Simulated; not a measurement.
Relaxation of C3H12Si2 (intended: SMILES CCC([SiH3])[SiH3]; force-field geometry of the drawing). Method: PBE0/def2-TZVP, restricted as run.

Input:
```yaml
crystal:
  periodic: [false, false, false]
  atoms:
    - { symbol: C, position_ang: [-0.8964, 1.9852, -0.2885] }
    - { symbol: C, position_ang: [-1.0396, 0.4846, -0.031] }
    - { symbol: C, position_ang: [0.2364, -0.3006, -0.3831] }
    - { symbol: Si, position_ang: [-0.1145, -2.143, -0.371] }
    - { symbol: Si, position_ang: [1.6361, 0.0273, 0.8291] }
    - { symbol: H, position_ang: [-0.1497, 2.4342, 0.3983] }
    - { symbol: H, position_ang: [-1.8722, 2.4848, -0.112] }
    - { symbol: H, position_ang: [-0.5899, 2.171, -1.3398] }
    - { symbol: H, position_ang: [-1.3156, 0.3172, 1.0335] }
    - { symbol: H, position_ang: [-1.881, 0.1182, -0.6596] }
    - { symbol: H, position_ang: [0.5785, -0.0309, -1.4048] }
    - { symbol: H, position_ang: [-0.5561, -2.5508, 0.9712] }
    - { symbol: H, position_ang: [1.1055, -2.8799, -0.7328] }
    - { symbol: H, position_ang: [-1.1718, -2.4464, -1.3467] }
    - { symbol: H, position_ang: [2.071, 1.4283, 0.7366] }
    - { symbol: H, position_ang: [1.18, -0.2608, 2.1971] }
    - { symbol: H, position_ang: [2.7793, -0.8386, 0.5035] }
basis:
  gaussian: { orbitals: def2-TZVP }
hamiltonian:
  xc: pbe0
magnetization:
  spin_polarized: false
relax:
  f_tol: 0.004
  max_steps: 150
  escape_saddle: false
```

Output:

```
[...]
integrals: 0.20 GiB planned
1604 factors; their error is unknown
mean field: 1.68 GiB planned
mean field -19052.80416593 eV, -700.1776386434 hartree, gradient 9.6e-6 eV, S^2 0.000000; 0 other end points of the search recorded, 0 dependent functions left out
the calculation of the forces begins
reference -19052.80420643 eV, -700.1776401316 hartree; 29, 29 occupied and 210, 210 virtual orbitals, 1604 factors
relax step   9: F+E_penalty+E_count = -19052.80416593 eV  Δ(F+E_penalty+E_count) = -2.869e-4 eV  max|allowed force component| = 3.385e-3 eV/Å  Δτ_max = 0.0216 Å  (31 SCF iters, accepted)
these checks for a lower state are left out or cut short: starts, cluster_reference, orbital_swaps, neighbouring_geometries, increment
integrals: 0.20 GiB planned
1604 factors; their error is unknown
mean field: 1.68 GiB planned
mean field -19052.80513704 eV, -700.1776743310 hartree, gradient 9.8e-6 eV, S^2 0.000000; 0 other end points of the search recorded, 0 dependent functions left out
the calculation of the forces begins
reference -19052.80517751 eV, -700.1776758182 hartree; 29, 29 occupied and 210, 210 virtual orbitals, 1604 factors
relax step  10: F+E_penalty+E_count = -19052.80513704 eV  Δ(F+E_penalty+E_count) = -9.711e-4 eV  max|allowed force component| = 4.007e-2 eV/Å  Δτ_max = 0.0976 Å  (29 SCF iters, accepted)
these checks for a lower state are left out or cut short: starts, cluster_reference, orbital_swaps, neighbouring_geometries, increment
integrals: 0.20 GiB planned
1604 factors; their error is unknown
mean field: 1.68 GiB planned
mean field -19052.80509783 eV, -700.1776728901 hartree, gradient 9.7e-6 eV, S^2 0.000000; 0 other end points of the search recorded, 0 dependent functions left out
the calculation of the forces begins
reference -19052.80513829 eV, -700.1776743771 hartree; 29, 29 occupied and 210, 210 virtual orbitals, 1604 factors
relax step  11: F+E_penalty+E_count = -19052.80509783 eV  Δ(F+E_penalty+E_count) = +3.921e-5 eV  max|allowed force component| = 8.718e-2 eV/Å  Δτ_max = 0.0838 Å  (29 SCF iters, rejected (line search))
these checks for a lower state are left out or cut short: starts, cluster_reference, orbital_swaps, neighbouring_geometries, increment
integrals: 0.20 GiB planned
1604 factors; their error is unknown
mean field: 1.68 GiB planned
mean field -19052.80564849 eV, -700.1776931265 hartree, gradient 9.5e-6 eV, S^2 0.000000; 0 other end points of the search recorded, 0 dependent functions left out
the calculation of the forces begins
reference -19052.80568895 eV, -700.1776946134 hartree; 29, 29 occupied and 210, 210 virtual orbitals, 1604 factors
relax step  12: F+E_penalty+E_count = -19052.80564849 eV  Δ(F+E_penalty+E_count) = -5.115e-4 eV  max|allowed force component| = 2.951e-2 eV/Å  Δτ_max = 0.0410 Å  (30 SCF iters, accepted)
these checks for a lower state are left out or cut short: starts, cluster_reference, orbital_swaps, neighbouring_geometries, increment
integrals: 0.20 GiB planned
1604 factors; their error is unknown
mean field: 1.68 GiB planned
mean field evaluation 96: about -19052.7332 eV, gradient 2.3e0 eV
mean field -19052.80604993 eV, -700.1777078793 hartree, gradient 9.6e-6 eV, S^2 0.000000; 0 other end points of the search recorded, 0 dependent functions left out
the calculation of the forces begins
reference -19052.80609036 eV, -700.1777093648 hartree; 29, 29 occupied and 210, 210 virtual orbitals, 1604 factors
relax step  13: F+E_penalty+E_count = -19052.80604993 eV  Δ(F+E_penalty+E_count) = -4.014e-4 eV  max|allowed force component| = 4.053e-2 eV/Å  Δτ_max = 0.0735 Å  (30 SCF iters, accepted)
these checks for a lower state are left out or cut short: starts, cluster_reference, orbital_swaps, neighbouring_geometries, increment
integrals: 0.20 GiB planned
1604 factors; their error is unknown
mean field: 1.68 GiB planned
mean field -19052.80620472 eV, -700.1777135675 hartree, gradient 9.5e-6 eV, S^2 0.000000; 0 other end points of the search recorded, 0 dependent functions left out
the calculation of the forces begins
reference -19052.80624512 eV, -700.1777150524 hartree; 29, 29 occupied and 210, 210 virtual orbitals, 1604 factors
relax step  14: F+E_penalty+E_count = -19052.80620472 eV  Δ(F+E_penalty+E_count) = -1.548e-4 eV  max|allowed force component| = 3.364e-2 eV/Å  Δτ_max = 0.0168 Å  (31 SCF iters, accepted)
these checks for a lower state are left out or cut short: starts, cluster_reference, orbital_swaps, neighbouring_geometries, increment
integrals: 0.20 GiB planned
1604 factors; their error is unknown
mean field: 1.68 GiB planned
mean field -19052.80635622 eV, -700.1777191350 hartree, gradient 9.4e-6 eV, S^2 0.000000; 0 other end points of the search recorded, 0 dependent functions left out
the calculation of the forces begins
reference -19052.80639660 eV, -700.1777206190 hartree; 29, 29 occupied and 210, 210 virtual orbitals, 1604 factors
relax step  15: F+E_penalty+E_count = -19052.80635622 eV  Δ(F+E_penalty+E_count) = -1.515e-4 eV  max|allowed force component| = 1.474e-2 eV/Å  Δτ_max = 0.0123 Å  (31 SCF iters, accepted)
these checks for a lower state are left out or cut short: starts, cluster_reference, orbital_swaps, neighbouring_geometries, increment
integrals: 0.20 GiB planned
1604 factors; their error is unknown
mean field: 1.68 GiB planned
mean field -19052.80639758 eV, -700.1777206549 hartree, gradient 9.4e-6 eV, S^2 0.000000; 0 other end points of the search recorded, 0 dependent functions left out
the calculation of the forces begins
reference -19052.80643794 eV, -700.1777221382 hartree; 29, 29 occupied and 210, 210 virtual orbitals, 1604 factors
relax step  16: F+E_penalty+E_count = -19052.80639758 eV  Δ(F+E_penalty+E_count) = -4.136e-5 eV  max|allowed force component| = 6.411e-3 eV/Å  Δτ_max = 0.0127 Å  (31 SCF iters, accepted)
these checks for a lower state are left out or cut short: starts, cluster_reference, orbital_swaps, neighbouring_geometries, increment
integrals: 0.20 GiB planned
1604 factors; their error is unknown
mean field: 1.68 GiB planned
mean field evaluation 128: about -19052.8064 eV, gradient 5.8e-3 eV
mean field -19052.80640479 eV, -700.1777209199 hartree, gradient 9.4e-6 eV, S^2 0.000000; 0 other end points of the search recorded, 0 dependent functions left out
the calculation of the forces begins
reference -19052.80644515 eV, -700.1777224032 hartree; 29, 29 occupied and 210, 210 virtual orbitals, 1604 factors
relax step  17: F+E_penalty+E_count = -19052.80640479 eV  Δ(F+E_penalty+E_count) = -7.212e-6 eV  max|allowed force component| = 3.383e-3 eV/Å  Δτ_max = 0.0035 Å  (32 SCF iters, accepted)
integrals: 0.20 GiB planned
1604 factors; their error is unknown
mean field: 1.68 GiB planned
mean field -19052.80640479 eV, -700.1777209199 hartree, gradient 9.4e-6 eV, S^2 0.000000; 1 other end points of the search recorded, 0 dependent functions left out
the calculation of the forces begins
reference -19052.80644515 eV, -700.1777224032 hartree; 29, 29 occupied and 210, 210 virtual orbitals, 1604 factors
Total energy: -19052.80644515 eV, -700.1777224032 hartree
Atom 0 at    -0.902255     1.984489    -0.217924 Å, force    -0.000875    -0.002261    -0.000118 eV/Å
Atom 1 at    -1.060909     0.476626    -0.098248 Å, force     0.002239     0.001627    -0.000591 eV/Å
Atom 2 at     0.227360    -0.317095    -0.378814 Å, force    -0.002590    -0.000936     0.000637 eV/Å
Atom 3 at    -0.100167    -2.168980    -0.386417 Å, force     0.003383     0.001877     0.002111 eV/Å
Atom 4 at     1.631427     0.083015     0.810505 Å, force    -0.000159    -0.002647    -0.000137 eV/Å
Atom 5 at    -0.190046     2.377203     0.512803 Å, force    -0.000427    -0.000342     0.000053 eV/Å
Atom 6 at    -1.855549     2.492548    -0.054258 Å, force    -0.000431     0.000763    -0.000061 eV/Å
Atom 7 at    -0.540514     2.263276    -1.211503 Å, force     0.000005    -0.000008     0.000051 eV/Å
Atom 8 at    -1.424744     0.229754     0.905951 Å, force    -0.000041     0.000199    -0.000026 eV/Å
Atom 9 at    -1.845769     0.146419    -0.788655 Å, force    -0.000260     0.000928     0.000171 eV/Å
Atom 10 at     0.592736    -0.074985    -1.387208 Å, force     0.000507     0.000209    -0.000963 eV/Å
Atom 11 at    -0.392519    -2.650901     0.992291 Å, force    -0.001622    -0.000446    -0.000122 eV/Å
Atom 12 at     1.076706    -2.914560    -0.906591 Å, force     0.000372    -0.000463    -0.001320 eV/Å
Atom 13 at    -1.279696    -2.475845    -1.243458 Å, force    -0.000283     0.000388     0.000325 eV/Å
Atom 14 at     2.246124     1.411955     0.543404 Å, force    -0.000694     0.000319     0.000024 eV/Å
Atom 15 at     1.112542     0.079143     2.206127 Å, force    -0.000375     0.001290     0.000616 eV/Å
Atom 16 at     2.705271    -0.942263     0.701995 Å, force     0.001250    -0.000496    -0.000652 eV/Å
Dipole moment:    -0.121725     0.161141    -0.119631 e Å
```

Vibrations at the relaxed geometry, end of the output:

```
Atom 10 at     0.592736    -0.074985    -1.387208 Å, force     0.000515     0.000177    -0.000974 eV/Å
Atom 11 at    -0.392519    -2.650901     0.992291 Å, force    -0.001669    -0.000378    -0.000134 eV/Å
Atom 12 at     1.076706    -2.914560    -0.906591 Å, force     0.000361    -0.000443    -0.001288 eV/Å
Atom 13 at    -1.279696    -2.475845    -1.243458 Å, force    -0.000287     0.000408     0.000326 eV/Å
Atom 14 at     2.246124     1.411955     0.543404 Å, force    -0.000713     0.000344     0.000046 eV/Å
Atom 15 at     1.112542     0.079143     2.206127 Å, force    -0.000391     0.001298     0.000671 eV/Å
Atom 16 at     2.705271    -0.942263     0.701994 Å, force     0.001268    -0.000519    -0.000674 eV/Å
Dipole moment:    -0.121724     0.161140    -0.119628 e Å
Vibrations: 70.21 100.49 121.92 173.41 182.17 216.22 285.45 348.84 530.97 564.86 595.30 656.35 728.83 798.83 830.80 908.35 920.44 937.43 944.29 945.37 949.51 958.47 1029.71 1051.33 1091.99 1124.48 1234.25 1324.52 1361.47 1406.67 1481.72 1489.42 1493.92 2206.36 2210.88 2215.35 2215.99 2217.99 2227.41 3023.78 3029.80 3043.63 3062.09 3116.11 3121.19 cm⁻¹, zero-point energy 3.629549 eV
```

Outcome: the intended bonds are there; minimum. Bonds are judged by distance (1.2 times the sum of covalent radii, 1.32 for bridging hydrogen, 1.5 where pieces are held stiffly; atoms across a flat four-ring of two O, N, S or halogen bridges, and doubly bridged s-block atoms, are not joined).
